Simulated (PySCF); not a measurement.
## Distorted geometries of Lr2N2

Lr2N2 (singlet). PySCF 2.14.0, RKS PBE0, Lr Stuttgart RSC 1997 with ECP60, N def2-SVP; non-relativistic Hamiltonian with scalar-relativistic core potentials where named; density fitting; no spin-orbit coupling. Relaxed geometry:

```xyz
4

Lr    0.0000    0.0000    1.4699
Lr    0.0000    0.0000   -1.4699
N     1.3763    0.0000    0.0000
N    -1.3763    0.0000    0.0000
```

Problem. Order these distorted geometries by energy above the relaxed one, lowest first.
A.
```xyz
4

Lr   -0.0512   -0.0960    1.6169
Lr   -0.1359   -0.0338   -1.5851
N     1.3470    0.0167    0.1499
N    -1.1599    0.1132   -0.1817
```
B.
```xyz
4

Lr   -0.0205    0.0476    1.4945
Lr   -0.0043   -0.0538   -1.4683
N     1.3528    0.0234    0.0270
N    -1.3280   -0.0172   -0.0533
```
C.
```xyz
4

Lr   -0.0487    0.0337    1.4410
Lr    0.0374    0.0581   -1.3844
N     1.2493   -0.0557   -0.0440
N    -1.2380   -0.0361   -0.0125
```

Solution. B (0.07 eV), C (1.10 eV), A (1.75 eV).

Problem. Which forces (eV/Å) act in the one that lies 0.07 eV up?

Solution. 
```
Lr  -0.04 -0.01 -0.76
Lr   0.97 -0.01 -0.84
N    0.25  0.00  0.26
N   -1.18  0.02  1.34
```
Forces carry noise of the integration grid, about 0.01 to 0.03 eV/Å.

Cost: 4 timed runs behind this (inputs of 4 atoms) took 14 to 62 s of wall time each, on 4 threads of AMD EPYC 9R45 (Zen 5). The hosts were shared with other jobs.
